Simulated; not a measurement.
C23⁺. The state is a doublet with charge 1. Geometry PBE-D4/def2-SVP; atoms count from 1.

```csv
atom,x (Å),y (Å),z (Å)
C1,1.405,0.665,-1.552
C2,-0.444,-2.527,-2.434
C3,-0.763,3.138,-0.110
C4,-1.293,1.349,3.046
C5,-0.266,-3.062,-1.236
C6,-0.534,2.893,-1.374
C7,-0.175,-1.422,-3.072
C8,0.417,1.334,0.935
C9,-0.158,-3.119,0.032
C10,-0.477,2.502,1.085
C11,-0.763,0.049,2.816
C12,0.656,-1.052,0.996
C13,2.071,-0.640,-1.364
C14,1.212,0.916,-0.146
C15,-0.651,-2.331,2.435
C16,-1.168,2.372,2.328
C17,0.482,1.002,-2.629
C18,-1.008,-1.306,3.086
C19,1.440,-0.539,-0.079
C20,-0.274,2.183,-2.418
C21,0.028,-2.357,1.192
C22,0.186,0.121,1.719
C23,0.078,-0.169,-3.257
```

Single mean-field runs in def2-TZVP are fitted with def2-universal-jkfit. The charge 1 doublet is spin-contaminated (final ⟨S²⟩ up to 1.96, 0.75 for a pure state). Another isomer (doublet) lies 1.61 eV lower at PBE0-D4/def2-TZVP; other spin states weren't run for this one.

(1) Estimate the Mulliken populations from the PBE0/def2-TZVP orbitals of the program.

(2) Where does the spin sit?

(3) And the Mayer bond orders between heavy atoms (over 0.3)?

Results:

(1) 
```
atom  charge (e)  spin (α − β)
  C1        0.24          0.09
  C2        0.13         -0.52
  C3        0.08          0.94
  C4        0.01         -0.06
  C5       -0.01          0.25
  C6        0.00         -0.45
  C7       -0.01          0.27
  C8       -0.01          0.15
  C9        0.07         -0.40
 C10        0.03         -0.13
 C11        0.02          0.11
 C12       -0.04         -0.03
 C13       -0.19          0.18
 C14        0.09         -0.01
 C15        0.00          0.16
 C16        0.01          0.14
 C17       -0.01          0.00
 C18        0.06         -0.16
 C19        0.13          0.03
 C20        0.05          0.90
 C21        0.05          0.05
 C22        0.21         -0.07
 C23        0.10         -0.40
```
Mulliken values depend strongly on the basis.

(2) Summed by element: C 1.00, of 1 unpaired in all. Largest on single atoms: C3 0.94, C20 0.90, C2 -0.52.

(3) C1–C13 0.86 (1.48 Å); C1–C14 1.20 (1.44 Å); C1–C17 1.14 (1.46 Å); C2–C5 1.56 (1.32 Å); C2–C7 1.77 (1.30 Å); C3–C6 1.70 (1.31 Å); C3–C10 1.40 (1.38 Å); C4–C11 1.17 (1.42 Å); C4–C16 2.40 (1.26 Å); C5–C9 2.09 (1.27 Å); C6–C20 1.88 (1.29 Å); C7–C23 1.87 (1.29 Å); C8–C10 1.13 (1.48 Å); C8–C14 1.26 (1.41 Å); C8–C22 1.17 (1.46 Å); C9–C21 1.28 (1.40 Å); C10–C16 1.19 (1.43 Å); C11–C18 1.25 (1.40 Å); C11–C22 1.22 (1.45 Å); C12–C19 1.20 (1.43 Å); C12–C21 1.18 (1.46 Å); C12–C22 1.18 (1.46 Å); C13–C19 0.86 (1.44 Å); C14–C19 0.96 (1.47 Å); C15–C18 2.29 (1.27 Å); C15–C21 1.27 (1.42 Å); C17–C20 1.20 (1.42 Å); C17–C23 1.40 (1.39 Å).
